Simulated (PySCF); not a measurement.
Unrelated species, one level of theory. The calculation used TDDFT wB97X-D/def2-SVPD, vertical, gas phase, core orbitals frozen in the response (PySCF 2.14.0, density-fitted response routines). Geometries: PBE0-D3(BJ)/def2-SVP; one conformer of each isolated species. Triplets are in the Tamm–Dancoff approximation. Relativistic effects are left out although some hold elements past zinc. Ions are computed without counter-ions or solvent.

Question: Rank by computed lowest singlet excitation energy, highest first.
A. `CCC=C=O`
B. `C=C=CCO`
C. `[CH2+]c1cc(ccc1)C(F)(F)F`
D. `Brc1csc2cc[nH]c12`
E. `C[CH2][Ti]([N](C)C)([N](C)C)[N](C)C`
F. `CO[SiH2]OCC=O`

Answer: B (5.92 eV), D (5.08 eV), F (4.31 eV), E (4.15 eV), A (3.61 eV), C (3.34 eV).

```
                             SMILES  S1 (eV)  HOMO (eV)  α (au)  T1 (eV)  LUMO (eV)    S1 mainly
                            C=C=CCO     5.92      -9.44    58.2     4.63       1.75  H→L+1 (52%)
                  Brc1csc2cc[nH]c12     5.08      -7.84   114.7        –       1.05  H→L+1 (74%)
                      CO[SiH2]OCC=O     4.31      -9.58    72.8     3.76       0.90    H→L (98%)
C[CH2][Ti]([N](C)C)([N](C)C)[N](C)C     4.15      -7.83   170.9     3.87       1.37    H→L (49%)
                            CCC=C=O     3.61      -8.50    53.0     3.29       0.93    H→L (97%)
           [CH2+]c1cccc(C(F)(F)F)c1     3.34     -15.06    92.7     2.30      -7.54    H→L (99%)
```

H and L stand for HOMO and LUMO; a dash means that no computed state gives the value.

- `C=C=CCO`: Löwdin shares by element: HOMO carbon 66% or more, oxygen 16% (atoms not listed hold the other 17%); LUMO carbon 59% or more, oxygen 10% (atoms not listed hold the other 31%).
- `Brc1csc2cc[nH]c12`: Löwdin shares by element: HOMO carbon 60% or more (atoms not listed hold the other 40%); LUMO carbon 53% or more, sulfur 15% (atoms not listed hold the other 33%).
- `CO[SiH2]OCC=O`: S1 has the pattern of n→π* at C=O.
- `C[CH2][Ti]([N](C)C)([N](C)C)[N](C)C`: for S1 the Löwdin share of titanium is at most 12% in HOMO and 69% in LUMO.
- `CCC=C=O`: Löwdin shares by element: HOMO carbon 68% or more, oxygen 22%; LUMO carbon 51% or more, oxygen 30%, hydrogen 7% or more.
- `[CH2+]c1cccc(C(F)(F)F)c1`: Löwdin shares by element: HOMO carbon 81% or more (atoms not listed hold the other 19%); LUMO carbon 73% or more (atoms not listed hold the other 27%).

Cost: 6 timed runs behind this (TDDFT wB97X-D/def2-SVPD; inputs of 11 to 35 atoms) took 37 s to 2.8 min of wall time each (median 2 min), on 1 to 2 threads of various AMD EPYC and Intel Xeon processors (where recorded). Some hosts were shared with other jobs, which can slow a run.
